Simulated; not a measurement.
The numbers below are computed, except where a source is named.
All-electron atom: Rn II in [Xe] 4f14 5d10 6s1.5 6p5.5 (fractional occupations, a model configuration).

Code: a radial shooting solver on a logarithmic mesh with Libxc functionals. Model: Dirac Kohn-Sham, BLYP, spin-unpolarised, spherical densities, point nucleus; open shells are shared between the two j in proportion to 2j + 1.

Energy parts (hartree):
part                       energy
total                 -23621.8094
kinetic                28043.1704
electron-nucleus      -60202.9030
Hartree                 8963.1643
exchange-correlation    -425.2411

Orbitals (lengths in bohr, moments of r in powers of bohr; r(90%) holds 90 % of the orbital's charge):
orbital     occ.  eigenvalue (hartree)  r(90%)      <r>   <1/r>  small-component weight
1s1/2          2             -3618.863  0.0277  0.01503   109.5                1.09e-01
2s1/2          2             -658.6178  0.0984  0.06249   27.30                2.54e-02
2p1/2          2             -633.5403  0.0857  0.05102   27.21                2.55e-02
2p3/2          4             -532.3895  0.0982  0.06045   21.08                2.21e-02
3s1/2          2             -161.7607   0.240   0.1625   9.983                8.61e-03
3p1/2          2             -150.4208   0.231   0.1532   9.884                8.56e-03
3p3/2          4             -127.5427   0.255   0.1703   8.273                7.57e-03
3d3/2          4             -109.2001   0.229   0.1475   8.176                7.46e-03
3d5/2          6             -104.4124   0.236   0.1526   7.830                7.20e-03
4s1/2          2             -38.82540   0.511   0.3564   4.258                3.03e-03
4p1/2          2             -33.83461   0.517   0.3563   4.146                2.93e-03
4p3/2          4             -28.08279   0.567   0.3916   3.589                2.55e-03
4d3/2          4             -20.02620   0.583   0.3924   3.400                2.34e-03
4d5/2          6             -18.95531   0.599   0.4034   3.279                2.25e-03
4f5/2          6              -8.43765   0.635   0.4044   2.975                1.90e-03
4f7/2          8              -8.17888   0.644   0.4102   2.929                1.86e-03
5s1/2          2              -7.74664    1.09   0.7691   1.824                8.85e-04
5p1/2          2              -5.93918    1.16   0.8111   1.706                7.95e-04
5p3/2          4              -4.73427    1.28   0.8953   1.502                6.70e-04
5d3/2          4              -2.14957    1.56    1.056   1.251                4.83e-04
5d5/2          6              -1.98641    1.61    1.090   1.206                4.56e-04
6s1/2        1.5              -1.13709    2.63    1.832  0.7132                1.76e-04
6p1/2    1.83333              -0.70055    3.13    2.140  0.6040                1.27e-04
6p3/2    3.66667              -0.55210    3.57    2.430  0.5243                9.78e-05

The highest occupied level is 6p3/2 at -15.023 eV. The density falls to 0.001 e/bohr^3 at r = 4.31 bohr. Summed over all electrons, <r^2> = 65.80 bohr^2, which gives a Langevin (diamagnetic) susceptibility term of -52.1 x 10^-6 cm^3/mol.

Run time: the calculation behind this took 0.17 s of wall time on one thread (processor not recorded).
